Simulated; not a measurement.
All-electron atom: Nd3+ in [Kr] 4d10 4f3 5s1.75 5p6 5d0.25 (fractional occupations, a model configuration).

All-electron calculation, non-relativistic Kohn-Sham, r2SCAN, spin-polarised, spherical densities, point nucleus; open shells are filled with parallel spins first (spin-orbit coupling, left out, can overturn this in heavy ions); meta-GGA in the generalised Kohn-Sham scheme; relativity is left out, which matters for an element this heavy. Program: a radial shooting solver on a logarithmic mesh with Libxc functionals.

Energy parts (hartree):
part                       energy
total                  -9285.0998
kinetic                 9282.2174
electron-nucleus      -21940.4176
Hartree                 3587.0461
exchange-correlation    -213.9456

Orbitals (lengths in bohr, moments of r in powers of bohr):
| orbital | occ. | eigenvalue (hartree) | <r^2> |
|---|---|---|---|
| 1s up | 1 | -1514.578 | 0.0008562 |
| 1s down | 1 | -1514.577 | 0.0008562 |
| 2s up | 1 | -239.0543 | 0.01371 |
| 2s down | 1 | -239.0535 | 0.01371 |
| 2p up | 3 | -226.4751 | 0.01024 |
| 2p down | 3 | -226.4742 | 0.01024 |
| 3s up | 1 | -52.93077 | 0.09012 |
| 3s down | 1 | -52.87666 | 0.09002 |
| 3p up | 3 | -47.43241 | 0.08506 |
| 3p down | 3 | -47.38197 | 0.08494 |
| 3d up | 5 | -37.22184 | 0.06918 |
| 3d down | 5 | -37.18383 | 0.06905 |
| 4s up | 1 | -11.50112 | 0.4583 |
| 4s down | 1 | -11.37710 | 0.4582 |
| 4p up | 3 | -9.39347 | 0.4881 |
| 4p down | 3 | -9.26798 | 0.4881 |
| 4d up | 5 | -5.68613 | 0.5699 |
| 4d down | 5 | -5.55824 | 0.5707 |
| 5s up | 1 | -2.40192 | 2.531 |
| 5s down | 0.75 | -2.33008 | 2.599 |
| 5p up | 3 | -1.80842 | 3.086 |
| 5p down | 3 | -1.74810 | 3.175 |
| 4f up | 3 | -1.32693 | 1.062 |
| 4f down | 0 | -1.20457 | 1.113 |
| 5d up | 0.25 | -0.92178 | 5.372 |
| 5d down | 0 | -0.87627 | 5.464 |

The highest occupied level is 5d up at -25.083 eV. The configuration is held as typed, so some empty levels lie below it. The electron density at the nucleus is 1.533e+05 e/bohr^3. Virial ratio -V/T = 2.00031. Summed over all electrons, <r^2> = 38.81 bohr^2, which gives a Langevin (diamagnetic) susceptibility term of -30.7 x 10^-6 cm^3/mol. The density falls to 0.001 e/bohr^3 at r = 3.45 bohr. Spin moment in Bohr magnetons: 3.5.

Run time: the run behind this took 0.24 s of wall time on one thread (processor not recorded).
